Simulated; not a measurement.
The numbers below are computed, except where a source is named.
Dispersion coefficients C6 (hartree bohr^6) between ground-configuration atoms and ions, from the Casimir-Polder integral (3/pi) of alpha_A(iw) alpha_B(iw). Code: a radial shooting solver on a logarithmic mesh with Libxc functionals. Model: scalar-relativistic Kohn-Sham, PBE, spin-polarised, spherical densities, finite nucleus; open shells are filled with parallel spins first (spin-orbit coupling, left out, can overturn this in heavy ions); Fermi nuclear charge, rms radius of each element as measured or else 0.836 A^(1/3) + 0.57 fm. Response by self-consistent Sternheimer equations with the Hartree and adiabatic LDA kernel, the relativistic mass of each level held fixed and spin-orbit coupling left out. For heavy and open-shell atoms this level of theory can miss by tens of per cent.

C6     Ca3+    Rb+   Si2+    Rf+    Ac
Ca3+  6.797
Rb+   19.28  57.56
Si2+  13.61  43.90  38.19
Rf+   48.33  154.1  134.5  479.8
Ac    100.7  341.4  332.6   1218  3529

Static polarisabilities (bohr^3): Ca3+ ([Ne] 3s2 3p5) 2.527, Rb+ ([Kr]) 9.471, Si2+ ([Ne] 3s2) 11.28, Rf+ ([Rn] 5f14 6d1 7s2) 45.67, Ac ([Rn] 6d1 7s2) 190.7. The combination rule 2 Ca Cb / ((alpha_b/alpha_a) Ca + (alpha_a/alpha_b) Cb) gives 43.70 for Si2+-Rb+, against 43.90 from the integral.

Run times: 5 timed runs behind this took 0.76 to 4.9 s of wall time each (median 1.7 s), on one thread (processor not recorded).
